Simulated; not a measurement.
Two members of one family (Series CuX(AsMe3)), computed with an electronic-structure code in the gas phase. The two geometries come from different levels. Binding counts from free atoms in the multiplicity of their measured ground term, without zero-point energy. Names give formal oxidation states. A dash marks a value that wasn't run or was left out as unsound. The structures are stationary points that may keep the symmetry of their start. Remarks come from the PBE and PBE0 runs and from stability tests at other levels; not every state was tested. HOMO above LUMO (over both spins in singlets and doublets, within one spin in higher multiplets; at PBE or PBE0), or a gap under 0.15 eV within one spin, warns that the state may not be the lowest or that an electron is smeared out.

First: Cu(AsMe3)(CN) (singlet, charge 0, r2SCAN-D4/def2-SVP geometry).

```xyz
16

Cu    0.240   -1.632    1.585
As    0.002   -0.011    0.007
C     1.097   -0.177   -1.594
C    -1.773    0.206   -0.762
C     0.407    1.810    0.562
H     0.900    0.657   -2.283
H     0.867   -1.130   -2.093
H     2.158   -0.180   -1.310
H    -2.080   -0.735   -1.240
H    -2.490    0.442    0.039
H    -1.773    1.016   -1.507
H    -0.250    2.090    1.397
H     1.450    1.863    0.906
H     0.258    2.511   -0.274
C     0.432   -2.950    2.875
N     0.554   -3.781    3.691
```

```json
{"level": "PBE-D4/def2-SVP", "HOMO (eV)": "-5.50", "LUMO (eV)": "-1.10", "gap (eV)": "4.39", "vertical IE (eV)": "–", "vertical triplet (eV)": "–", "binding per atom (eV)": "4.03"}
{"level": "PBE-D4/def2-TZVP", "HOMO (eV)": "-5.81", "LUMO (eV)": "-1.43", "gap (eV)": "4.38", "vertical IE (eV)": "9.01", "vertical triplet (eV)": "4.68", "binding per atom (eV)": "3.99"}
{"level": "r2SCAN-D4/def2-TZVP", "HOMO (eV)": "-5.91", "LUMO (eV)": "-1.23", "gap (eV)": "4.68", "vertical IE (eV)": "–", "vertical triplet (eV)": "4.55", "binding per atom (eV)": "3.90"}
{"level": "PBE0-D4/def2-SVP", "HOMO (eV)": "-6.99", "LUMO (eV)": "-0.27", "gap (eV)": "6.72", "vertical IE (eV)": "–", "vertical triplet (eV)": "–", "binding per atom (eV)": "3.93"}
{"level": "PBE0-D4/def2-TZVP", "HOMO (eV)": "-7.25", "LUMO (eV)": "-0.58", "gap (eV)": "6.66", "vertical IE (eV)": "9.14", "vertical triplet (eV)": "4.71", "binding per atom (eV)": "3.90"}
```

Metal–donor distances: 1 × As 2.28 Å, 1 × C 1.85 Å. Remarks: gap within one spin near zero at PBE or PBE0 (+1 doublet).

Second: Cu(AsMe3)Me (singlet, charge 0, PBE-D4/def2-SVP geometry).

Cartesian coordinates in Å:
```
Cu 1.268 -1.307 -0.374
As -0.306 0.316 0.091
C -2.127 0.040 -0.598
C -0.698 0.689 1.981
C 0.045 2.136 -0.562
H -2.788 0.882 -0.313
H -2.530 -0.905 -0.187
H -2.087 -0.045 -1.701
H -1.059 -0.239 2.466
H 0.233 1.011 2.487
H -1.465 1.482 2.077
H 0.998 2.498 -0.129
H 0.148 2.112 -1.664
H -0.777 2.824 -0.279
C 2.577 -2.658 -0.762
H 3.523 -2.481 -0.204
H 2.830 -2.683 -1.844
H 2.214 -3.672 -0.483
```

Task: Estimate how these quantities change from the first to the second (second minus first).

Result: 
```tsv
level	Δ HOMO (eV)	Δ LUMO (eV)	Δ gap (eV)	Δ vertical IE (eV)	Δ vertical triplet (eV)	Δ binding per atom (eV)
PBE-D4/def2-SVP	1.30	0.67	-0.62	–	–	-0.30
PBE-D4/def2-TZVP	1.36	0.71	-0.65	-1.54	-0.40	-0.30
r2SCAN-D4/def2-TZVP	1.42	0.74	-0.67	–	-0.43	-0.25
PBE0-D4/def2-SVP	1.75	0.65	-1.10	–	–	-0.27
PBE0-D4/def2-TZVP	1.80	0.68	-1.12	-1.79	-0.52	-0.26
```

Metal–donor distances: 1 × As 2.31 Å, 1 × C 1.92 Å.

Wall times: PBE-D4/def2-SVP single point (2 runs, 16 to 18 atoms), 3 to 5.5 s each on 2 to 4 threads; PBE0-D4/def2-SVP single point (2 runs, 16 to 18 atoms), 4.4 to 9 s each on 2 to 4 threads; PBE-D4/def2-TZVP single point (6 runs, 16 to 18 atoms), 3.2 to 46 s each on 2 to 4 threads, plus one NVIDIA H100 GPU for 3 of the runs; r2SCAN-D4/def2-TZVP single point (4 runs, 16 to 18 atoms), 3.7 to 62 s each on 2 to 4 threads, plus one NVIDIA H100 GPU for 2 of the runs; PBE0-D4/def2-TZVP single point (6 runs, 16 to 18 atoms), 3.7 s to 2.4 min each on 2 to 4 threads, plus one NVIDIA H100 GPU for 3 of the runs; PBE-D4/def2-SVP relaxation (18 atoms), 12 s on 4 threads; r2SCAN-D4/def2-SVP relaxation (16 atoms), 12 s on one NVIDIA H100 GPU, with 2 threads. They ran on 2 to 4 threads of AMD EPYC 7R13 or Arm Neoverse V1, plus one NVIDIA H100 GPU for 9 of the runs. Launch command of the longest: `dft run in.yaml --threads 4 --pin off --events-out ev --progress --plain --max-ram 4787MiB`. Each time covers all that its run computed. The hosts and some GPUs were shared, and the program was a development build.
